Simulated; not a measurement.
Results of a calculation; reference values are marked as such.
Es2+, configuration [Hg] 5f11 6p5 6f1 (not the ground configuration). Level of theory: Dirac Kohn-Sham, BLYP, spin-unpolarised, spherical densities, finite nucleus; open shells are shared between the two j in proportion to 2j + 1; Fermi nuclear charge, rms radius 5.85 fm (estimated from 0.836 A^(1/3) + 0.57 fm) (a radial shooting solver on a logarithmic mesh with Libxc functionals).

Unscreened Slater integrals over Kohn-Sham orbitals (eV). Large and small components are both included. Empty in this configuration: 7s1/2.

integral,value
"F0(6f7/2,6f7/2)",4.2461
"F2(6f7/2,6f7/2)",2.3188
"F4(6f7/2,6f7/2)",1.5449
"F6(6f7/2,6f7/2)",1.1417
"F0(6f7/2,6f5/2)",4.2651
"F2(6f7/2,6f5/2)",2.3272
"F4(6f7/2,6f5/2)",1.5491
"G2(6f7/2,6f5/2)",2.3267
"G4(6f7/2,6f5/2)",1.5490
"G6(6f7/2,6f5/2)",1.1442
"F0(6f7/2,5f7/2)",5.4643
"F2(6f7/2,5f7/2)",0.57191
"F4(6f7/2,5f7/2)",0.19682
"F6(6f7/2,5f7/2)",0.11638
"G0(6f7/2,5f7/2)",0.15321
"G2(6f7/2,5f7/2)",0.15767
"G4(6f7/2,5f7/2)",0.11835
"G6(6f7/2,5f7/2)",0.091122
"F0(6f7/2,5f5/2)",5.4704
"F2(6f7/2,5f5/2)",0.55043
"F4(6f7/2,5f5/2)",0.18884
"G2(6f7/2,5f5/2)",0.15610
"G4(6f7/2,5f5/2)",0.11646
"G6(6f7/2,5f5/2)",0.089558
"F0(6f7/2,7s1/2)",5.1447
"G3(6f7/2,7s1/2)",1.1366
"F0(6f5/2,6f5/2)",4.2845
"F2(6f5/2,6f5/2)",2.3363
"F4(6f5/2,6f5/2)",1.5540
"F0(6f5/2,5f7/2)",5.5042
"F2(6f5/2,5f7/2)",0.57476
"F4(6f5/2,5f7/2)",0.19339
"G2(6f5/2,5f7/2)",0.14661
"G4(6f5/2,5f7/2)",0.11097
"G6(6f5/2,5f7/2)",0.085644
"F0(6f5/2,5f5/2)",5.5100
"F2(6f5/2,5f5/2)",0.55204
"F4(6f5/2,5f5/2)",0.18456
"G0(6f5/2,5f5/2)",0.13939
"G2(6f5/2,5f5/2)",0.14414
"G4(6f5/2,5f5/2)",0.10854
"F0(6f5/2,7s1/2)",5.1882
"G3(6f5/2,7s1/2)",1.1851
"F0(5f7/2,5f7/2)",21.882
"F2(5f7/2,5f7/2)",10.755
"F4(5f7/2,5f7/2)",6.9885
"F6(5f7/2,5f7/2)",5.1195
"F0(5f7/2,5f5/2)",22.214
"F2(5f7/2,5f5/2)",10.929
"F4(5f7/2,5f5/2)",7.1072
"G2(5f7/2,5f5/2)",10.912
"G4(5f7/2,5f5/2)",7.0980
"G6(5f7/2,5f5/2)",5.2024
"F0(5f7/2,7s1/2)",9.9800
"G3(5f7/2,7s1/2)",0.66261
"F0(5f5/2,5f5/2)",22.560
"F2(5f5/2,5f5/2)",11.121
"F4(5f5/2,5f5/2)",7.2401
"F0(5f5/2,7s1/2)",10.011
"G3(5f5/2,7s1/2)",0.62379
"F0(7s1/2,7s1/2)",7.9599

The run behind this took 0.24 s of wall time on one thread (processor not recorded).
